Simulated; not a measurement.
Lv I, 116 electrons, occupied as [Rn] 5f14 6d10 7s2 7p4 (a chosen configuration; the ground configuration is not known). All-electron calculation, Dirac Kohn-Sham, PBE, spin-unpolarised, spherical densities, point nucleus; open shells fill j = l - 1/2 first. Program: a radial shooting solver on a logarithmic mesh with Libxc functionals.

Unscreened Slater integrals over Kohn-Sham orbitals (eV). Large and small components are both included.

| integral | value |
|---|---|
| F0(7p3/2,7p3/2) | 7.1131 |
| F2(7p3/2,7p3/2) | 3.7598 |
| F0(7p3/2,7p1/2) | 8.2400 |
| G2(7p3/2,7p1/2) | 3.3804 |
| F0(7p3/2,7s1/2) | 8.6071 |
| G1(7p3/2,7s1/2) | 3.1457 |
| F0(7p3/2,6d5/2) | 8.9490 |
| F2(7p3/2,6d5/2) | 2.6994 |
| G1(7p3/2,6d5/2) | 1.0105 |
| G3(7p3/2,6d5/2) | 0.83382 |
| F0(7p1/2,7p1/2) | 10.395 |
| F0(7p1/2,7s1/2) | 11.278 |
| G1(7p1/2,7s1/2) | 7.4807 |
| F0(7p1/2,6d5/2) | 12.249 |
| G3(7p1/2,6d5/2) | 2.8145 |
| F0(7s1/2,7s1/2) | 12.487 |
| F0(7s1/2,6d5/2) | 13.981 |
| G2(7s1/2,6d5/2) | 5.0281 |
| F0(6d5/2,6d5/2) | 16.805 |
| F2(6d5/2,6d5/2) | 9.0068 |
| F4(6d5/2,6d5/2) | 6.0893 |

Cost: the run behind this took 0.32 s of wall time on one thread (processor not recorded).
